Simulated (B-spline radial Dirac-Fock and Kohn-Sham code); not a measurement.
## Sg⁴⁺: non-radiative channels of the 3d5/2 vacancy

System: seaborgium as Sg⁴⁺, [Rn] 5f14 6d2 (predicted ground configuration).

These are calculated numbers from a radial atomic solver; the model is independent-particle radiative and Coulomb Auger rates from relativistic LDA hole-state orbitals, with Dirac-Fock energies. Kinetic energies are configuration averages from the vacuum level; the two-hole energies are estimated from single-hole states.

| transition | kinetic energy (eV) | width (meV) | share (%) |
| --- | --- | --- | --- |
| M5-N1N5 | 1505.3 | 148 | 2.9 |
| M5-N2N5 | 1728.9 | 145 | 2.9 |
| M5-N1N7 | 1988.2 | 97.1 | 1.9 |
| M5-N3N5 | 2266.7 | 195 | 3.9 |
| M5-N4N5 | 2611.2 | 287 | 5.7 |
| M5-N5N5 | 2703.2 | 310 | 6.1 |
| M5-N4N7 | 3095.9 | 178 | 3.5 |
| M5-N5N6 | 3162.0 | 283 | 5.6 |
| M5-N5N7 | 3190.4 | 459 | 9.1 |
| M5-N6N7 | 3645.6 | 846 | 16.7 |
| M5-N7N7 | 3672.6 | 572 | 11.3 |
| M5-N5O5 | 3773.2 | 113 | 2.2 |
| M5-N7O5 | 4259.2 | 77.6 | 1.5 |
| M5-N6O7 | 4407.2 | 88.6 | 1.8 |
| M5-N7O6 | 4428.6 | 113 | 2.2 |
| M5-N7O7 | 4432.8 | 137 | 2.7 |

The listed channels hold 80 % of the non-radiative rate. Summed by principal shells, of 5.06 eV in all: MNN 74.6 %, MNO 22.6 %, MOO 1.7 %, MNP 1.0 %.
